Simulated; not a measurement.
No79+, 23 electrons, occupied as [Ar] 3d5.

Method: scalar-relativistic Kohn-Sham, LDA (Slater exchange, VWN5 correlation), spin-polarised, spherical densities, finite nucleus; open shells are filled with parallel spins first (spin-orbit coupling, left out, can overturn this in heavy ions); Fermi nuclear charge, rms radius 5.9 fm (estimated from 0.836 A^(1/3) + 0.57 fm); computed with a radial shooting solver on a logarithmic mesh with Libxc functionals.

Energy parts (eV):
total: -796049.61
kinetic: 1023297.29
electron-nucleus: -1896263.34
Hartree: 85185.35
exchange-correlation: -8268.91

Orbitals (lengths in bohr, moments of r in powers of bohr; <r^-3> diverges for s and p1/2):
orbital  occ.  eigenvalue (eV)  <r^-3>  <1/r>
1s up       1        -156411.0       -  149.7
1s down     1        -156409.9       -  149.7
2s up       1        -35636.53       -  35.51
2s down     1        -35603.42       -  35.54
2p up       3        -29699.78   75420  27.75
2p down     3        -29669.32   75570  27.77
3s up       1        -13481.92       -  13.46
3s down     1        -13437.56       -  13.44
3p up       3        -11819.37   21080  11.32
3p down     3        -11777.51   20980  11.30
3d up       5        -10743.79    2146  10.36
3d down     0        -10692.65    2140  10.35

The highest occupied level is 3d up at -10743.8 eV. The density falls to 0.001 e/bohr^3 at r = 0.43 bohr. Spin moment in Bohr magnetons: 5.

Cost: the calculation behind this took 0.12 s (wall time) on one thread (processor not recorded).
